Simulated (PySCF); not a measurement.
## $^{31}$P chemical shifts

[PySCF: NMR shieldings at PBE0/pcSseg-1/GIAO; geometry: GFN2-xTB; isolated molecule; non-relativistic; a single conformation; fast rotation and ring inversion assumed for equivalent nuclei]

Shieldings were converted by a linear fit to measured shifts: $^{31}$P: δ = 270.09 − 0.828σ (rms 18.1 ppm, 64 shifts vs H3PO4, solution or neat liquid). A few per cent of atoms miss by over 2 rms, more outside the fitted compound classes.

Task: Give the $^{31}$P shifts of `C=CP(C)C#C[P@H](C)=S`.

Result: 
```json
{"compound": "[CH2:1]=[CH:2][P:3]([CH3:4])[C:5]#[C:6][P@H:7]([CH3:8])=[S:9]", "environment": "P7: phosphorus bonded to 2 C, S, H", "δ (ppm)": "-29.1"}
{"compound": "[CH2:1]=[CH:2][P:3]([CH3:4])[C:5]#[C:6][P@H:7]([CH3:8])=[S:9]", "environment": "P3: phosphorus bonded to 3 C", "δ (ppm)": "-64.3"}
```

Task: Order these by $^{31}$P shift, lowest first.
A. CN(C)c1ccc(Cl)cp1
B. C[P@]1(=O)CC[Si@@H](F)CC1
C. CCC[P@@H](C)=O

Result: C (-6.6 ppm, phosphorus bonded to 2 C, O, H), B (11.4 ppm, phosphorus bonded to 3 C, O, in a 6-membered ring), A (124.8 ppm, phosphorus bonded to 2 C, in a 6-membered ring).

Timing: 4 timed runs behind this (PBE0/pcSseg-1 NMR shielding; inputs of 17 to 21 atoms) took 51 s to 2.3 min of wall time each, on one thread of Arm Neoverse V1 (where recorded). Some hosts were shared, so the times are rough.
